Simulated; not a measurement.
Compare A (`C=C/C(Cl)=N/[SiH3]`) with its isomer B (`NC1=C(CCl)[SiH2]1`).

Computed with an electronic-structure code on PBE0-D4/def2-TZVP structures; ΔE is electronic, products minus reactants. CCSD(T)/CBS adds triple-zeta CCSD(T) − MP2 to the extrapolated MP2 energy (def2 sets, frozen cores). DFT in def2-TZVPP. B3LYP here is the variant with VWN-RPA as its local correlation; programs differ in this. One conformer a species, not always the lowest.

**Question.** Which is lower in electronic energy at CCSD(T)/CBS, and by how much? (An estimate is asked.)

**Answer.** Computed: A, by 25.5 kcal/mol.

**Question.** Give E(B) − E(A) in kcal/mol with r2SCAN-D4, PBE-D4, CCSD/def2-TZVPP, B2PLYP, B3LYP-D4, MP2/def2-TZVPP, HF/def2-TZVPP. (Estimate.)

**Answer.** Computed: r2SCAN-D4 24.3, PBE-D4 21.7, CCSD/def2-TZVPP 26.3, B2PLYP 27.3, B3LYP-D4 27.6, MP2/def2-TZVPP 24.7, HF/def2-TZVPP 30.4. None reverses the order clearly.

Largest T1 diagnostic: 0.013.

In def2-TZVPP, CCSD(T) changes the Hartree–Fock value by −3.4 kcal/mol (the triples alone add +0.7 kcal/mol) and MP2 changes it by −5.7 kcal/mol. From PBE to PBE0 (25 % exact exchange), in def2-TZVPP and without D4, E(B) − E(A) moves by −2.0 kcal/mol.

Wall-clock times of runs on species here (12 atoms): PBE-D4/def2-TZVPP single point (2 runs), 1.2 to 3.5 s each; PBE0-D4/def2-TZVP vibrational analysis, 4.5 min. They ran on 4 threads of AMD EPYC 9R45 or Arm Neoverse V1. The hosts were shared with other jobs. The program was a development build.
